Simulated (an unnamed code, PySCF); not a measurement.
In(H)2(F)(HOMe) (CH6FInO), SMILES CO.[F][InH2] (of its parts, which are bonded in the computed structure), neutral, multiplicity 1. Atoms are numbered in the order given.

```xyz
10

In     0.7033     0.0191     0.3570
H      0.3744    -1.4838     1.1158
H      2.0410     0.8874    -0.2567
F     -0.8189     1.3183     0.7842
C     -1.8083    -1.0041    -1.5915
O     -0.8912     0.0555    -1.3452
H     -2.1398    -1.4920    -0.6580
H     -1.3035    -1.7498    -2.2209
H     -2.6897    -0.6279    -2.1359
H     -1.2886     0.7172    -0.7113
```
Charge 0, spin multiplicity 1.

Geometry optimised at r2SCAN-D4/def2-SVP. The def2 effective core potentials stand for the cores of In; spin–orbit coupling is left out.

Two levels are set side by side: PBE-D3(BJ)/def2-SVP (unnamed code) and r2SCAN-D4/def2-SVP (unnamed code). Each level has its own optimised geometry; the coordinates shown are those of the second. Frequencies come from the Hessian of PySCF at each geometry. Differences are taken from unrounded values.

```
quantity                            r2SCAN-D4  PBE-D3(BJ)  PBE-D3(BJ) minus r2SCAN-D4
----------------------------------  ---------  ----------  --------------------------
mean bond length (Å)                    1.503       1.518                       0.015
bond In1–F4 (Å)                         2.046       2.076                       0.030
bond In1–O6 (Å)                         2.333       2.363                       0.031
bond C5–O6 (Å)                          1.423       1.426                       0.004
bond In1–H2 (Å)                         1.715       1.729                       0.014
bond In1–H3 (Å)                         1.709       1.723                       0.014
bond C5–H7 (Å)                          1.104       1.113                       0.009
bond C5–H8 (Å)                          1.099       1.107                       0.009
bond C5–H9 (Å)                          1.102       1.111                       0.009
bond O6–H10 (Å)                         0.999       1.016                       0.017
highest harmonic wavenumber (cm⁻¹)       3263        3073                        -190
mean harmonic wavenumber (cm⁻¹)          1237        1199                         -37
zero-point energy (kcal/mol)            42.44       41.15                       -1.28
```
